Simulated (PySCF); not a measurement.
# GeAt and its ions

UHF-CCSD(T); PySCF, scalar-relativistic core potentials, basis sets Ge cc-pVDZ-PP with ECP10, At cc-pVDZ-PP with ECP60. Neutral (UHF): doublet (π ↑), Re = 2.656 Å, ωe = 211 cm⁻¹, De = 2.46 eV.

GeAt⁺ (RHF): singlet (closed shell), Re = 2.518 Å, ωe = 263 cm⁻¹. The energies at the minima are -554.95861 hartree for GeAt and -554.71096 for GeAt⁺.

Q: Work out the adiabatic ionisation energy, without and with harmonic zero-point energies (1 hartree = 27.2114 eV, 1 eV = 8065.5 cm⁻¹), and the change of the bond length.

A: At CCSD(T): 0.24765 hartree = 6.739 eV between the minima; the zero-point term (263.0 − 211.0)/2 cm⁻¹ = +0.003 eV makes it 6.742 eV. Re changes by -13.8 pm against the neutral. The electron leaves a π orbital, and the shorter bond of the ion fits an antibonding orbital, or a change in how ionic the bond is.

Correlated steps freeze 8 core orbitals. Correlated levels converge slowly with the basis: in double zeta they bind strong bonds too weakly, by up to about 1 eV, and carry superposition errors of some tenths. Spin–orbit coupling is left out, which matters for elements this heavy, above all for dissociation energies. The CCSD T1 diagnostic is raised in GeAt⁺, a sign that a single reference may not be enough there. States were picked by a PBE0 search and need not be the measured ground states.

Neutral and ion stand on different kinds of reference determinant, which adds to the error of the difference.
